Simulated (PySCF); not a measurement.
Species: C3H12PSi2 (doublet state).
Cartesian coordinates in Å at the GFN2-xTB level; atoms count from 1:
```xyz
18
C3H12PSi2 angstrom
C     -2.9899   -0.4186    0.7796
C     -1.8274   -0.0330   -0.0298
C     -0.5684   -0.7889    0.4563
Si     0.9806   -0.3727   -0.5862
Si     1.4407    1.9168   -0.5617
P      2.5863   -1.7356    0.2176
H     -3.1419    0.0198    1.7475
H     -3.5515   -1.2996    0.5346
H     -1.6320    1.0400    0.0521
H     -1.9880   -0.2772   -1.0818
H     -0.3966   -0.5423    1.5067
H     -0.7641   -1.8628    0.4191
H      0.7451   -0.8972   -1.9483
H      1.4144    2.4645    0.7998
H      0.4669    2.6802   -1.3452
H      2.7668    2.2206   -1.1073
H      2.8448   -0.9792    1.3458
H      3.6053   -1.1286   -0.4905
```

The hyperfine couplings belong to this conformer and change with its torsions.

Identity: `[CH2]CC[Si@@H]([SiH3])P` [radical].

Computed with UKS B3LYP, pcH-1 on C H P Si, non-relativistic, mean-field spin-orbit, GIAO (PySCF). The structure is a single GFN2-xTB conformer in the gas phase; no vibrational or solvent corrections. Couplings are sensitive to structure, and on GFN2-xTB geometries they can be far from those on DFT ones. The SCF solution wasn't tested for stability.

The Mulliken spin populations are largest on C1 (+1.07) and C2 (-0.08). C1 is the only atom above +0.15. The positive populations add up to 1.18 and the negative ones to -0.18, together 2S = 1. The angles at C1 add up to 358.3°, so it is nearly planar; its axial dipolar tensor and the negative couplings of its protons fit spin in a p orbital normal to that plane.

(1) Find Q in a(H) = Q·ρ(C) for the protons on the planar carbons that carry spin.

(2) List the C–H protons on four-coordinate carbons next to a three-coordinate spin centre, with their couplings and θ (C–H bond against the normal to the plane of the centre's neighbours, projected along the bond that joins the two).

Answers

(1) 
```
 H   C    ρ(C)  a(H) (G)  a/ρ (G)
H7  C1  +1.073    -21.55    -20.1
H8  C1  +1.073    -21.70    -20.2
```

These protons share one ρ (within 0.01), so their mean ratio, Q = -20.2 G, is no test of linearity. In every row coupling and population have opposite signs.

(2) 
```tsv
β H	on	centre	θ (°)	cos²θ	a (G)
H9	C2	C1	58	0.28	+12.45
H10	C2	C1	63	0.21	+9.40
```

Couplings in gauss use g_iso = 2.0026.

Run time: the PySCF run behind this (18 atoms in its input) needed 96 s (wall time) on one thread of Arm Neoverse V2, with a peak memory of 1 GiB. The host was shared with other jobs, which can slow a run.
